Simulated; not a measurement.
Reaction (formal exchange of groups at the Al–C bond): `C[O][Al]([CH3])[NH2]` + SiH₄ → `C[O][Al]([NH2])[SiH3]` + CH₄

Computed with an electronic-structure code on PBE0-D4/def2-TZVP structures; ΔE is electronic, products minus reactants. CCSD(T)/CBS adds triple-zeta CCSD(T) − MP2 to the extrapolated MP2 energy (def2 sets, frozen cores). This one scheme is used for every species. DFT in def2-TZVPP. B3LYP here is the variant with VWN-RPA as its local correlation; programs differ in this. One conformer a species, not always the lowest.

`C[O][Al]([CH3])[NH2]`:

Z-matrix (Å, degrees):
```
C
O 1 1.393
H 1 1.096 2 110.4
H 1 1.096 2 110.4 3 118.9
H 1 1.099 2 112.9 3 -120.5
Al 2 1.693 1 134.2 3 120.6
N 6 1.765 2 115.4 1 180.0
C 6 1.946 2 122.0 1 -0.0
H 7 1.007 6 124.7 2 0.0
H 7 1.006 6 124.9 2 180.0
H 8 1.093 6 112.0 2 -180.0
H 8 1.094 6 111.3 2 59.5
H 8 1.094 6 111.4 2 -59.5
```

SiH₄:

Cartesian coordinates in Å:
```
Si 0.000 0.000 0.000
H 1.113 -0.982 0.039
H -0.902 -0.228 1.157
H -0.763 -0.167 -1.263
H 0.552 1.377 0.066
```

`C[O][Al]([NH2])[SiH3]`:

Z-matrix (Å, degrees):
```
C
O 1 1.395
H 1 1.095 2 110.3
H 1 1.099 2 112.8 3 120.5
H 1 1.095 2 110.3 3 -119.0
Al 2 1.689 1 134.7 3 -120.7
Si 6 2.445 2 121.4 1 -0.0
N 6 1.762 2 116.9 1 180.0
H 7 1.492 6 111.6 2 59.6
H 7 1.491 6 112.0 2 179.9
H 7 1.492 6 111.6 2 -59.8
H 8 1.006 6 124.2 2 -180.0
H 8 1.007 6 125.2 2 0.0
```

CH₄:

Cartesian coordinates in Å:
```
C 0.000 0.000 0.000
H 0.258 -0.456 0.956
H -0.085 1.079 0.123
H -0.951 -0.402 -0.349
H 0.778 -0.222 -0.730
```

| level | ΔE (kJ/mol) | difference from CCSD(T)/CBS |
| --- | --- | --- |
| r2SCAN-D4 | -16.6 | -3.9 |
| B3LYP-D4 | -14.2 | -1.5 |
| ωB97X-V | -13.5 | -0.8 |
| ωB97M-V | -6.3 | 6.4 |
| B2PLYP | -10.7 | 2.0 |
| PBE | -24.7 | -12.0 |
| r2SCAN | -16.3 | -3.6 |
| PBE0 | -21.4 | -8.7 |
| HF/def2-TZVPP | -6.6 | 6.1 |
| SCS-MP2/def2-TZVPP | -6.8 | 5.9 |
| CCSD/def2-TZVPP | -11.8 | 0.9 |
| CCSD(T)/def2-TZVPP | -13.1 | -0.4 |
| MP2/def2-QZVPP | -6.5 | 6.2 |
| SCS-MP2/def2-QZVPP | -6.3 | 6.4 |
| HF/CBS(def2) | -5.6 | 7.1 |
| CCSD/CBS(def2) | -11.4 | 1.3 |
| CCSD(T)/CBS | -12.7 | 0 |

Largest T1 diagnostic among the species: 0.013.

From PBE to PBE0 (25 % exact exchange), in def2-TZVPP and without D4, ΔE moves by +3.3 kJ/mol.

CCSD(T)/CBS has its own doubt, a few kJ/mol and more with outer-core shells, so smaller differences from it don't rank the levels.

Wall times of runs on species here (5 to 13 atoms): PBE0-D4/def2-TZVPP single point (4 runs), 0.25 to 4.1 s each on 2 to 4 threads; B3LYP-D4/def2-TZVPP single point (4 runs), 0.4 to 6.5 s each on 2 to 4 threads; wB97X-V/def2-TZVPP single point (4 runs), 0.75 to 11 s each on 2 to 4 threads; CCSD(T)/def2-QZVPP single point (2 runs), 4.8 to 12 s each on 2 threads; MP2/def2-QZVPP single point (2 runs), 31 to 32 s each on 4 threads; CCSD(T)/def2-TZVPP single point (4 runs), 0.55 s to 4.2 min each on 2 to 4 threads. The processor was Arm Neoverse V1 (where recorded). Some hosts were shared, and the program was a development build.
